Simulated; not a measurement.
The numbers below are computed, except where a source is named.
All-electron atom: Pu V in [Rn] 5f4 (the NIST ground configuration). Level of theory: scalar-relativistic Kohn-Sham, exchange-only B88, spin-unpolarised, spherical densities, point nucleus (a radial shooting solver on a logarithmic mesh with Libxc functionals).

Normalised radial functions P(r) = r R(r), r in bohr:

r,5p,5d,6s
0.001721,0.0140,0.0001,0.1007
0.002296,0.0220,0.0003,0.1153
0.003087,0.0348,0.0006,0.1287
0.004117,0.0540,0.0012,0.1373
0.005535,0.0837,0.0027,0.1374
0.007383,0.1258,0.0056,0.1233
0.009926,0.1855,0.0119,0.0878
0.01324,0.2592,0.0242,0.0286
0.0178,0.3425,0.0487,-0.0552
0.02374,0.4069,0.0923,-0.1430
0.03192,0.4100,0.1677,-0.2029
0.04257,0.2934,0.2760,-0.1817
0.05723,0.0156,0.4083,-0.0438
0.07633,-0.3442,0.5008,0.1624
0.1026,-0.5771,0.4494,0.2905
0.1369,-0.3871,0.1584,0.1572
0.184,0.2555,-0.3359,-0.2059
0.2455,0.7974,-0.6974,-0.4029
0.3274,0.5710,-0.5458,-0.1004
0.4402,-0.4490,0.1980,0.4578
0.5871,-1.3110,0.9986,0.5123
0.7893,-1.3078,1.2755,-0.1684
1.053,-0.7227,0.9447,-0.8839
1.415,-0.2233,0.4385,-1.0006
1.888,-0.0386,0.1300,-0.6185
2.538,-0.0029,0.0210,-0.2170
3.385,-0.0001,0.0017,-0.0426
4.551,0.0000,0.0001,-0.0037

5p: eigenvalue -265.73 eV, 3 radial nodes at r = 0.0580, 0.166, 0.392 bohr, <r> = 0.720 bohr, 90 % of the charge inside 1.02 bohr. 5d: eigenvalue -148.22 eV, 2 radial nodes at r = 0.152, 0.412 bohr, <r> = 0.838 bohr, 90 % of the charge inside 1.22 bohr. 6s: eigenvalue -88.309 eV, 5 radial nodes at r = 0.0148, 0.0611, 0.157, 0.345, 0.745 bohr, <r> = 1.38 bohr, 90 % of the charge inside 1.95 bohr.

The calculation behind this took 0.17 s of wall time on one thread (processor not recorded).
